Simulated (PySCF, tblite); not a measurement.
Isomers of C6H9O3 (doublet state), one GFN2-xTB conformer each. Single-point energies are computed at B3LYP/pcH-1 (PySCF, gas phase, no added dispersion term), electronic only. GFN2-xTB treats the open shell by occupation alone, and not every SCF solution was tested for stability.

```
                        SMILES  GFN2-xTB relative energy (kcal/mol)
            C/C=C\OC[CH]C(=O)O                                 15.7
            C[CH]CC(=O)OC(C)=O                                  0.0
           [CH2]/C=C\OCCC(=O)O                                 10.5
       [CH2]C(=C)[C@H](CO)OC=O                                 21.5
O[CH]O[C@@H]1CC[C@H]2O[C@@H]12                                 19.2
[CH2][C@H]1C[C@@H]2OCO[C@H]1O2                                  2.1
```

Conformers: `[CH3:1]/[CH:2]=[CH:3]\[O:4][CH2:5][CH:6][C:7](=[O:8])[OH:9]` (doublet state) with C2–C3–O4–C5 170°, C3–O4–C5–C6 -48°, O4–C5–C6–C7 165°, C5–C6–C7–O8 -3°, C6–C7–O9–H -179°; `[CH3:1][CH:2][CH2:3][C:4](=[O:5])[O:6][C:7]([CH3:8])=[O:9]` (doublet state) with C1–C2–C3–C4 88°, C2–C3–C4–O5 89°, C3–C4–O6–C7 145°, C4–O6–C7–C8 161°; `[CH2:1]/[CH:2]=[CH:3]\[O:4][CH2:5][CH2:6][C:7](=[O:8])[OH:9]` (doublet state) with H–C1–C2–C3 0° and 180°, C2–C3–O4–C5 -175°, C3–O4–C5–C6 -176°, O4–C5–C6–C7 -175°, C5–C6–C7–O8 2°; `[CH2:1][C:2](=[CH2:3])[C@H:4]([CH2:5][OH:6])[O:7][CH:8]=[O:9]` (doublet state) with H–C1–C2–C3 -1° and 180°, C1–C2–C4–C5 81°, C2–C4–C5–O6 142°, C4–C5–O6–H 56°, C2–C4–O7–C8 -173°; `[OH:1][CH:2][O:3][C@@H:4]1[CH2:5][CH2:6][C@H:7]2[O:8][C@@H:9]12` (doublet state) with H–O1–C2–O3 172°, O1–C2–O3–C4 24°, C2–O3–C4–C5 -177°, O3–C4–C5–C6 -90°, C4–C5–C6–C7 -28°, C5–C6–C7–O8 -46°, C6–C7–O8–C9 98°; `[CH2:1][C@H:2]1[CH2:3][C@@H:4]2[O:5][CH2:6][O:7][C@H:8]1[O:9]2` (doublet state) with H–C1–C2–C3 157° and -35°.

Question: What does B3LYP/pcH-1 give for the same structures?

Answer: 
| SMILES | B3LYP/pcH-1 E (Eh) | B3LYP/pcH-1 (kcal/mol) | GFN2-xTB (kcal/mol) | point group |
| --- | --- | --- | --- | --- |
| C[CH]CC(=O)OC(C)=O | -459.71827 | 0.0 | 0.0 | C1 |
| [CH2]/C=C\OCCC(=O)O | -459.71474 | 2.2 | 10.5 | C1 |
| C/C=C\OC[CH]C(=O)O | -459.69632 | 13.8 | 15.7 | C1 |
| [CH2]C(=C)[C@H](CO)OC=O | -459.69322 | 15.7 | 21.5 | C1 |
| [CH2][C@H]1C[C@@H]2OCO[C@H]1O2 | -459.66390 | 34.1 | 2.1 | C1 |
| O[CH]O[C@@H]1CC[C@H]2O[C@@H]12 | -459.64000 | 49.1 | 19.2 | C1 |

Both levels put the same isomer lowest; measured from each level's own lowest isomer, the values differ by up to 32.0 kcal/mol ([CH2][C@H]1C[C@@H]2OCO[C@H]1O2: 2.1 against 34.1). As drawn, the highest has a three-membered ring and an O–H bond, which the lowest lacks. Neighbours under 5.0 kcal/mol apart (C[CH]CC(=O)OC(C)=O and [CH2]/C=C\OCCC(=O)O; C/C=C\OC[CH]C(=O)O and [CH2]C(=C)[C@H](CO)OC=O) can change places with a better method, another conformer or zero-point energy.

Question: What happens when harmonic zero-point energies from GFN2-xTB frequencies are added?

Answer: 
```csv
SMILES,ZPE (kcal/mol),electronic (kcal/mol),with ZPE (kcal/mol)
C[CH]CC(=O)OC(C)=O,86.2,0.0,0.0
[CH2]/C=C\OCCC(=O)O,86.7,2.2,2.7
C/C=C\OC[CH]C(=O)O,86.4,13.8,13.9
[CH2]C(=C)[C@H](CO)OC=O,86.6,15.7,16.1
[CH2][C@H]1C[C@@H]2OCO[C@H]1O2,89.7,34.1,37.5
O[CH]O[C@@H]1CC[C@H]2O[C@@H]12,89.3,49.1,52.1
```

The zero-point energies span 3.5 kcal/mol. The order is unchanged.

Question: As an exercise, what shares would exp(−E/RT) give at 298.15 K from these electronic energies alone (no entropy, no degeneracies)?

Answer: RT = 0.592 kcal/mol: C[CH]CC(=O)OC(C)=O 97.7 %, [CH2]/C=C\OCCC(=O)O 2.3 %, C/C=C\OC[CH]C(=O)O under 0.1 %, [CH2]C(=C)[C@H](CO)OC=O under 0.1 %, [CH2][C@H]1C[C@@H]2OCO[C@H]1O2 under 0.1 %, O[CH]O[C@@H]1CC[C@H]2O[C@@H]12 under 0.1 %.

Wall time of the runs with 18 atoms in the input: PySCF (6 runs), 91 s to 1.9 min each. They ran on one thread of various AMD EPYC and Arm Neoverse processors. The hosts were shared with other jobs.
